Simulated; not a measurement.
Species: Pm37+. Configuration: [Ar] 3d6 (the NIST ground configuration). All-electron calculation, scalar-relativistic Kohn-Sham, Wu-Cohen GGA, spin-polarised, spherical densities, finite nucleus; open shells are filled with parallel spins first (spin-orbit coupling, left out, can overturn this in heavy ions); Fermi nuclear charge, rms radius 4.962 fm. Program: a radial shooting solver on a logarithmic mesh with Libxc functionals.

Unscreened Slater integrals over Kohn-Sham orbitals (hartree). They are taken over the spin-up orbitals.

| integral | value |
|---|---|
| F0(3d,3d) | 4.1274 |
| F2(3d,3d) | 2.1189 |
| F4(3d,3d) | 1.3670 |
| F0(3d,3p) | 3.8396 |
| F2(3d,3p) | 1.8499 |
| G1(3d,3p) | 2.0002 |
| G3(3d,3p) | 1.3296 |
| F0(3d,3s) | 3.7967 |
| G2(3d,3s) | 1.5217 |
| F0(3p,3p) | 3.6703 |
| F2(3p,3p) | 1.8452 |
| F0(3p,3s) | 3.6301 |
| G1(3p,3s) | 2.3654 |
| F0(3s,3s) | 3.5995 |

Derived for the open shells (J is the average intra-shell exchange parameter used in DFT+U). 3d: Racah B = F2/49 - 5 F4/441 = 0.02774 hartree, C = 35 F4/441 = 0.1085 hartree, C/B = 3.91, F4/F2 = 0.645, J = (F2 + F4)/14 = 0.2490 hartree.

Time and hardware: the calculation behind this needed 0.1 s of wall time on one thread (processor not recorded).
